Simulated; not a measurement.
Q: Ds I, configuration [Rn] 5f14 6d9 7p1 (a chosen configuration; the ground configuration is not known). Method: Dirac Kohn-Sham, PBE, spin-unpolarised, spherical densities, finite nucleus; open shells fill j = l - 1/2 first; Fermi nuclear charge, rms radius 6.05 fm (estimated from 0.836 A^(1/3) + 0.57 fm); computed with a radial shooting solver on a logarithmic mesh with Libxc functionals. Some entries of the table are withheld. Estimate them.

orbital,occ.,eigenvalue (hartree),<r^2> (bohr^2),<1/r> (bohr^-1)
1s1/2,2,-6695.444,0.0001504,177.5
2s1/2,2,-1347.967,0.002141,47.25
2p1/2,2,-1312.780,(1),47.81
2p3/2,4,-953.2104,(2),28.13
3s1/2,2,-359.0057,(3),(4)
3p1/2,2,-341.7293,0.01234,16.67
3p3/2,4,-255.1851,0.01831,11.44
3d3/2,4,-227.9257,0.01342,11.34
3d5/2,6,-212.7906,0.01495,10.53
4s1/2,2,-101.2093,0.06356,7.087
4p1/2,2,(5),0.06174,7.011
4p3/2,4,(6),0.08598,5.230
4d3/2,4,-55.14171,(7),5.062
4d5/2,6,-51.11217,(8),4.774
4f5/2,6,-33.79777,0.07670,4.557
4f7/2,8,-32.62180,0.07977,4.449
5s1/2,2,-25.54976,0.2481,3.264
5p1/2,2,-21.82317,0.2582,3.162
5p3/2,4,-14.93977,0.3571,2.471
5d3/2,4,-9.49673,0.4076,(9)
5d5/2,6,-8.51151,0.4437,(10)
6s1/2,2,-4.34090,1.068,1.427
6p1/2,2,-3.04651,1.240,1.312
5f5/2,6,-2.16781,0.6487,1.751
5f7/2,8,-1.97100,0.6823,1.704
6p3/2,4,-1.70681,1.894,1.009
6d3/2,4,-0.30650,3.901,0.7166
6d5/2,5,-0.21652,4.766,0.6525
7p1/2,1,-0.10884,14.75,0.3614
7p3/2,0,-0.04058,32.57,0.2418

A: 
(1) 2p1/2 <r^2> (bohr^2): 0.001388
(2) 2p3/2 <r^2> (bohr^2): 0.002537
(3) 3s1/2 <r^2> (bohr^2): 0.01411
(4) 3s1/2 <1/r> (bohr^-1): 16.63
(5) 4p1/2 eigenvalue (hartree): -92.78123
(6) 4p3/2 eigenvalue (hartree): -68.31905
(7) 4d3/2 <r^2> (bohr^2): 0.08191
(8) 4d5/2 <r^2> (bohr^2): 0.08887
(9) 5d3/2 <1/r> (bohr^-1): 2.265
(10) 5d5/2 <1/r> (bohr^-1): 2.146

Cost: the calculation behind this took 0.21 s of wall time on one thread (processor not recorded).
